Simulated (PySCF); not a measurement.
Cost against size for one kind of job: GIAO PBE0/pcSseg-1 NMR shielding, non-relativistic, gas phase (PySCF); work: shieldings, charges and field gradients. Hardware: one thread of an Arm Neoverse N1, no GPU, on a shared host. The host was shared with other jobs, so the times are rough.

```
               species (SMILES)  atoms  electrons  basis functions  SCF cycles  wall time
                   F[SiH2]C(F)F      8         50              107          12       13 s
                 FC(F)(F)[SiH3]      8         50              107          11       13 s
           C=CC(C=C)[AsH][SiH3]     18         88              205          12       73 s
           C=C/C=C/C[AsH][SiH3]     18         88              205          12       72 s
       CC[SiH2]P([SiH3])[SiH2]F     19         90              207          12       69 s
C[Si@@H](P)[C@H]([SiH3])[SiH2]F     19         90              207          13          ?
       CC[C@@H](F)[C@@H](CCl)OC     21         82              220          13       86 s
        C[C@@H](F)CC[C@H](Cl)CO     21         82              220          13       84 s
```

Problem. Estimate the withheld figures.

Solution. `C[Si@@H](P)[C@H]([SiH3])[SiH2]F`: 71 s.

Problem. With all rows, how does the wall time grow with the number of basis functions N?

Solution. A straight line through log(time) against log(N) has slope 2.6 between N = 107 and 220, and the rows scatter about it by a factor of about 1.0 (standard error of the fit). This is a fit to these rows, whose iteration counts differ, not the method's formal scaling.
